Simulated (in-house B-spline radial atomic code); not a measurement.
Whole-atom quantities along the 79-electron series, configuration [Xe] 4f14 5d10 6s1. Breit and QED terms are first order and not part of the total energy; the density at the nucleus is averaged over the nuclear charge. Computed with a radial B-spline atomic code at the basis-set limit: Dirac-Hartree-Fock, average of the configuration, finite nuclei.

```csv
ion,Z,E/Z² (Eh),Σ<r²> (bohr²),n(0)/Z³ (bohr⁻³),Lamb diamagnetic shielding (ppm),repulsion over attraction,Breit energy (eV),self-energy (eV),vacuum polarisation (eV),Dirac less non-relativistic energy (Eh)
Am16+,95,-3.3697,16.871,8.0091,14609.4,0.12682,1118.74,1061.21,-262.64,-2785.98
Cm17+,96,-3.39,16.094,8.5141,14882,0.12542,1162.75,1112.09,-280.08,-2931.94
Bk18+,97,-3.4104,15.373,8.9727,15158.7,0.12403,1208.11,1165.26,-298.43,-3084
Cf19+,98,-3.4309,14.703,9.4323,15440.3,0.12263,1254.89,1220.8,-317.92,-3242.76
Es20+,99,-3.4514,14.079,9.945,15727.8,0.12123,1303.2,1278.86,-338.81,-3408.89
Fm21+,100,?,?,?,?,?,?,?,?,?
Md22+,101,?,?,?,?,?,?,?,?,?
No23+,102,-3.514,12.437,11.662,16625.7,0.11702,1457.62,1469.77,-410.35,-3953.5
```

Question: Fill in the row of Fm21+.

Answer: E/Z² (Eh): -3.4721; Σ<r²> (bohr²): 13.496; n(0)/Z³ (bohr⁻³): 10.458; Lamb diamagnetic shielding (ppm): 16020.6; repulsion over attraction: 0.11983; Breit energy (eV): 1353.03; self-energy (eV): 1339.57; vacuum polarisation (eV): -361; Dirac less non-relativistic energy (Eh): -3582.28.

Question: Fill in the row of Md22+.

Answer: E/Z² (Eh): -3.493; Σ<r²> (bohr²): 12.949; n(0)/Z³ (bohr⁻³): 11.04; Lamb diamagnetic shielding (ppm): 16319.9; repulsion over attraction: 0.11842; Breit energy (eV): 1404.49; self-energy (eV): 1403.16; vacuum polarisation (eV): -384.84; Dirac less non-relativistic energy (Eh): -3763.78.

Question: With what power of Z does the column «self-energy (eV)» change over this range?

Answer: A fit of the logarithm of its size against log Z from Z = 95 to 102 has slope 4.58. One-loop self-energy scales as Z⁴F(Zα), where F varies slowly.

Time and hardware: 16 timed runs behind this took 0.09 to 2.3 s of wall time each (median 0.43 s), on one thread (processor not recorded).
